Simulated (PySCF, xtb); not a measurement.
C3H7BO2, SMILES CB1OC[C@H]1O. One conformer was computed; it need not be the lowest.

Harmonic wavenumbers (cm⁻¹) from GFN2-xTB run with xtb at its own minimum, in rising order: 65, 149, 161, 245, 341, 401, 504, 585, 722, 853, 859, 914, 1005, 1042, 1094, 1122, 1123, 1152, 1229, 1249, 1302, 1345, 1379, 1453, 1473, 1478, 2856, 2952, 2972, 3025, 3041, 3054, 3521.

Task: What does PySCF with B3LYP-D3(BJ)/def2-SVP give at its own minimum? (The exact figures need the calculation; the answer reports its results.)

Result: 87, 149, 160, 267, 357, 411, 525, 601, 731, 828, 844, 901, 987, 1029, 1099, 1149, 1165, 1186, 1251, 1268, 1326, 1388, 1430, 1438, 1445, 1494, 2993, 3021, 3038, 3090, 3111, 3125, 3796. Paired by order, the mean absolute difference is 39 cm⁻¹ and the zero-point energies are 63.9 and 65.3 kcal/mol.
